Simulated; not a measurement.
CH5BClN, singlet: at the start structure of a reaction step.

The input file, in.yaml:

```yaml
crystal:
  periodic: [false, false, false]
  atoms:
    - {symbol: B, position_ang: [0.145975, 0.451120, -0.178086]}
    - {symbol: N, position_ang: [0.443926, 0.794805, 1.134341]}
    - {symbol: C, position_ang: [-0.429154, -0.937453, -0.607937]}
    - {symbol: H, position_ang: [0.236546, -1.418646, -1.330278]}
    - {symbol: Cl, position_ang: [0.448042, 1.690311, -1.428643]}
    - {symbol: H, position_ang: [0.813330, 1.692833, 1.394996]}
    - {symbol: H, position_ang: [0.305301, 0.159791, 1.900988]}
    - {symbol: H, position_ang: [-1.389186, -0.811013, -1.116747]}
    - {symbol: H, position_ang: [-0.574782, -1.621749, 0.231267]}
basis:
  gaussian: {orbitals: def2-SVP}
hamiltonian: {xc: pbe0, dispersion: d4}
```

Launched with

```bash
dft run in.yaml --threads 4 --pin off --events-out ev --progress --plain --max-ram 9574MiB
```

The run's output:

```
Functional definition: PBE0
  name "PBE0"
  cite "Adamo & Barone, J. Chem. Phys. 110, 6158 (1999) doi:10.1063/1.478522"
  cite "Perdew, Burke & Ernzerhof, Phys. Rev. Lett. 77, 3865 (1996) doi:10.1103/PhysRevLett.77.3865"
  parent pbe
  parameter a = 0.25
  parameter kappa = 0.804
  parameter beta = 0.06672455060314922
  exchange = (1 - a)*pbe_x(kappa = kappa, mu = beta*pi^2/3) + a*exact_x
  correlation = pbe_c(beta = beta)
987 factors; their error is unknown
mean field evaluation 1: about -15788.5755 eV, gradient 5.9e1 eV
mean field evaluation 2: about -15784.5608 eV, gradient 7.0e1 eV
mean field evaluation 4: about -15795.9633 eV, gradient 2.5e0 eV
mean field evaluation 8: about -15796.0213 eV, gradient 4.3e-2 eV
mean field -15796.02130566 eV, -580.4930760552 hartree, gradient 5.3e-5 eV, S^2 0.000000; 0 other end points of the search recorded, 0 dependent functions left out
reference -15796.02132822 eV, -580.4930768843 hartree; 20, 20 occupied and 65, 65 virtual orbitals, 987 factors
Total energy: -15796.15378329 eV, -580.4979445184 hartree
```

Hardware: 4 CPU threads of an Arm Neoverse V1, shared host. Wall time about 0.6 s.
